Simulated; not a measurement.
Reaction (redistribution): `[F][GeH2][F]` + `C=C[CH2][SnH3]` → `C=C[CH2][GeH]([F])[F]` + `[SnH4]`

Computed with an electronic-structure code on PBE0-D4/def2-TZVP structures; ΔE is electronic, products minus reactants. CCSD(T)/CBS adds triple-zeta CCSD(T) − MP2 to the extrapolated MP2 energy (def2 sets, frozen cores). DFT in def2-TZVPP. Elements past krypton have def2 core potentials. For Ge, Sn outer-core shells are correlated without core-valence functions, which leaves a few kJ/mol of doubt a bond. Scalar relativity is left out up to krypton. One conformer a species, not always the lowest.

(1) Is it downhill or uphill in electronic energy at CCSD(T)/CBS, and by how much? (Estimate.)

(2) What do these levels give: r2SCAN-D4, r2SCAN0-D4, B2PLYP, LC-ωPBE, CCSD/def2-SVP, CCSD(T)/def2-SVP? (Best estimate.)

Largest T1 diagnostic among the species: 0.013.

Answers

(1) Computed: Downhill: ΔE = -19.0 kJ/mol.

(2) The calculation gave: r2SCAN-D4 -23.8, r2SCAN0-D4 -24.9, B2PLYP -21.0, LC-ωPBE -26.4, CCSD/def2-SVP -24.9, CCSD(T)/def2-SVP -24.4 kJ/mol.

From BLYP to BHLYP (50 % exact exchange), in def2-TZVPP and without D4, ΔE moves by −4.2 kJ/mol. At CCSD(T), def2-SVP lies −5.4 kJ/mol from the extrapolated value and def2-TZVPP −3.5 kJ/mol.

Wall-clock times of runs on species here: PBE0-D4/def2-TZVP vibrational analysis (4 runs), 22 s to 13 min each. They ran on 2 to 4 threads of AMD EPYC 7R13 (where recorded), plus one NVIDIA H100 GPU for one of the runs. Some shared hosts and GPUs; development build.
